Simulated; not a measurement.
## Competing steps

Reactants: CH₄F₂OSi ([CH3][Si]([OH])([F])[F]) (brackets give SMILES or just the links). Saddle points were found for several chosen steps; others may exist. Gas-phase electronic energies, without zero-point energy, by CCSD(T) at an estimated basis limit (MP2 extrapolated from triple and quadruple zeta, plus CCSD(T) − MP2 in triple zeta); the program, def2-TZVPP and QZVPP, frozen cores, on PBE0-D4/def2-TZVP structures. Extrapolation: Hartree–Fock as exp(−7.88 √X), correlation as X^−2.97. No counterpoise correction.

Task: Rank the steps by the energy of their saddle points, lowest first, and give each saddle's height above the lowest. (To be estimated.)
A. 1,2-elimination, to SiOF₂ ([O][Si]([F])[F]) + CH₄ (breaks or loosens C–Si, H–O; forms C–H)
B. 1,2-elimination, to CH₂F₂Si ([CH2][Si]([F])[F]) + H₂O, still joined by a dative O–Si bond (breaks or loosens C–H, O–Si; forms H–O)

Result: Computed: A (0.000 eV), B (0.475 eV). Heights count from the lowest.

The lowest of these saddles lies at 3.146 eV relative to the reactant.

Task: Does the lowest of these saddles lead to the lowest end structure (the products still in contact)? (Judge from chemistry; the calculation decides.)

Result: The calculation gives: Yes. Relative to the reactant, the ends lie at 2.397 (SiOF₂ ([O][Si]([F])[F]) + CH₄); 3.538 (CH₂F₂Si ([CH2][Si]([F])[F]) + H₂O) eV.

No T1 diagnostic of these runs exceeds 0.015.

For scale, one of the runs: CCSD(T)/def2-TZVPP, 222 basis functions, launched by `dft run in.yaml --threads 4 --pin off --events-out ev --progress --plain --max-ram 9574MiB`. Time: 2.1 min of wall clock on 4 CPU threads of an Intel Xeon; the host was shared. Peak host memory: 3.7 GiB.
